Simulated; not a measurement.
Reactions of `BN(C)[SiH2][SiH3]`.

Isolated molecules relaxed with PBE0-D4/def2-TZVP; ΔE leaves out vibrations. CCSD(T)/CBS is the MP2 limit (def2-TZVPP, def2-QZVPP) plus CCSD(T) − MP2 in def2-TZVPP, frozen cores. This one scheme is used for every species. Triplets are unrestricted, without spin–orbit coupling. Each species was taken in one conformer, which may not be the lowest.

**Question.** Order these by ΔE at CCSD(T)/CBS, lowest first. (Estimate.)
A. `BN(C)[SiH2][SiH3]` + `C[Si](O)(O)O` → `BO[Si](C)(O)O` + `CN[SiH2][SiH3]`
B. `BN(C)[SiH2][SiH3]` + H₂S → `BN(C)[SiH2]S` + SiH₄
C. `BN(C)[SiH2][SiH3]` → `BN[SiH2][SiH3]` + `[CH2]` (triplet)
D. `BN(C)[SiH2][SiH3]` + `OBO` → `OBO[SiH2][SiH3]` + `BNC`
E. `BN(C)[SiH2][SiH3]` → `CBN([SiH3])[SiH3]`
F. `BN(C)[SiH2][SiH3]` + `[CH3][AlH][CH]=N` → `N=[CH][AlH][CH2][SiH3]` + `BN(C)[SiH3]`

**Answer.** E (-114.3 kJ/mol), B (-58.4 kJ/mol), D (-45.3 kJ/mol), F (-9.4 kJ/mol), A (+18.1 kJ/mol), C (+407.1 kJ/mol).

Largest T1 diagnostic: 0.013, for `OBO[SiH2][SiH3]`.

Wall times of runs on species here: PBE0-D4/def2-TZVP vibrational analysis (12 runs), 1.9 s to 4.5 min each. They ran on 2 to 4 threads of various AMD EPYC, Arm Neoverse and Intel Xeon processors (where recorded), plus one NVIDIA H100 GPU for one of the runs. Some shared hosts and GPUs; development build.
